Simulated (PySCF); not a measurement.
**Shieldings and the share of exact exchange**

Molecule: SMILES [GeH3][Ge@H]([C]#N)[SiH3], CH$_{7}$Ge$_{2}$NSi.

Structure with atom numbers: `[N:1]#[C:2][Ge@H:3]([SiH3:4])[GeH3:5]` (H(Xn): hydrogen on atom n).

GIAO shieldings (ppm, equivalent atoms averaged) in PySCF 2.14.0 with density-fitted response routines on the PBE0-D3(BJ)/def2-SVP geometry, basis pcSseg-1, gas phase, non-relativistic:

| functional | exact exchange (%) | σ(N1) | σ(Ge3) | σ(Ge5) | σ(Si4) |
| --- | --- | --- | --- | --- | --- |
| BLYP | 0 | -108.9 | 1536.1 | 1558.3 | 418.0 |
| BP86 | 0 | -104.4 | 1561.2 | 1578.0 | 428.4 |
| PBE | 0 | -105.8 | 1570.3 | 1586.4 | 431.9 |
| PBE0 | 25 | -110.3 | 1624.6 | 1642.7 | 446.8 |
| mPW1PW91 | 25 | -110.9 | 1615.9 | 1632.5 | 443.3 |
| BHandHLYP | 50 | -118.2 | 1648.1 | 1673.4 | 449.4 |
| HF | 100 | -124.4 | 1754.5 | 1777.4 | 481.1 |

(1) Fit each shielding as a line in the percentage of exact exchange.

(2) What does the line predict for B3LYP (20 %), and what does the run give?

## Answers

(1) σ(N1) = -106.5 − 0.19 x (rms 1.6 ppm); σ(Ge3) = 1560.0 + 1.95 x (rms 12.4 ppm); σ(Ge5) = 1578.0 + 2.01 x (rms 10.1 ppm); σ(Si4) = 427.4 + 0.53 x (rms 5.0 ppm). The functionals also differ in their semilocal parts, which the line can't hold; Hartree–Fock has no correlation at all.

(2) σ(N1): -110.3 predicted, -112.9 computed; σ(Ge3): 1599.0 predicted, 1581.8 computed; σ(Ge5): 1618.2 predicted, 1605.6 computed; σ(Si4): 438.0 predicted, 430.9 computed ppm.

Time and hardware: 8 timed runs behind this (inputs of 12 atoms) took 16 to 45 s of wall time each (median 27 s), on one thread of Arm Neoverse N1 or Arm Neoverse V1. For example: HF/pcSseg-1 NMR shielding, 16 s; BHandHLYP/pcSseg-1 NMR shielding, 24 s; mPW1PW91/pcSseg-1 NMR shielding, 24 s; BP86/pcSseg-1 NMR shielding, 30 s; PBE/pcSseg-1 NMR shielding, 31 s; PBE0/pcSseg-1 NMR shielding, 45 s. This isn't a like-for-like benchmark. The hosts were shared, so the times are rough.
